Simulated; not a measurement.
Values are calculated unless marked as measured or tabulated.
U+, 91 electrons, occupied as [Xe] 4f14 5d10 5f3 6s1 6p6 7s2 6f1 (not the ground configuration).

Code: a radial shooting solver on a logarithmic mesh with Libxc functionals. Model: Dirac Kohn-Sham, PBE, spin-unpolarised, spherical densities, finite nucleus; open shells fill j = l - 1/2 first; Fermi nuclear charge, rms radius 5.8571 fm.

Energy parts (hartree):
total: -28062.6255
kinetic: 34312.6989
electron-nucleus: -72316.4405
Hartree: 10418.8665
exchange-correlation: -477.7504

Orbitals (lengths in bohr, moments of r in powers of bohr; r(90%) holds 90 % of the orbital's charge):
orbital	occ.	eigenvalue (hartree)	<r^4>	r(90%)	small-component weight
1s1/2	2	-4250.505	1.964e-07	0.0253	1.27e-01
2s1/2	2	-794.3878	0.00002664	0.0895	3.00e-02
2p1/2	2	-766.8582	0.00001520	0.0775	3.02e-02
2p3/2	4	-626.2288	0.00002871	0.0910	2.55e-02
3s1/2	2	-200.9715	0.0009472	0.217	1.03e-02
3p1/2	2	-188.2657	0.0008020	0.209	1.03e-02
3p3/2	4	-155.8663	0.001275	0.235	8.89e-03
3d3/2	4	-135.4327	0.0008071	0.210	8.79e-03
3d5/2	6	-128.8565	0.0009216	0.217	8.44e-03
4s1/2	2	-51.64186	0.01924	0.459	3.73e-03
4p1/2	2	-45.88027	0.01957	0.462	3.64e-03
4p3/2	4	-37.43438	0.02983	0.513	3.11e-03
4d3/2	4	-28.17462	0.03135	0.521	2.90e-03
4d5/2	6	-26.62053	0.03524	0.536	2.77e-03
4f5/2	6	-14.45440	0.03775	0.546	2.43e-03
4f7/2	8	-14.04960	0.03996	0.554	2.38e-03
5s1/2	2	-11.91977	0.3494	0.943	1.20e-03
5p1/2	2	-9.67897	0.4200	0.989	1.10e-03
5p3/2	4	-7.68330	0.6453	1.10	9.24e-04
5d3/2	4	-4.38482	1.099	1.26	7.33e-04
5d5/2	6	-4.08818	1.249	1.30	6.93e-04
6s1/2	1	-2.30045	7.946	2.06	3.00e-04
6p1/2	2	-1.63678	12.37	2.31	2.44e-04
6p3/2	4	-1.28721	20.26	2.61	1.93e-04
5f5/2	3	-0.68969	9.908	2.16	3.21e-04
5f7/2	0	-0.65580	10.95	2.21	3.09e-04
7s1/2	2	-0.49186	235.4	4.82	5.97e-05
6f5/2	1	-0.09336	6570	11.3	1.05e-05
6f7/2	0	-0.09271	6775	11.3	1.05e-05

The highest occupied level is 6f5/2 at -2.540 eV. The configuration is held as typed, so some empty levels lie below it. The density falls to 0.001 e/bohr^3 at r = 5.06 bohr. The electron density at the nucleus is 6.134e+06 e/bohr^3.

Timing: the run behind this took 0.2 s of wall time on one thread (processor not recorded).
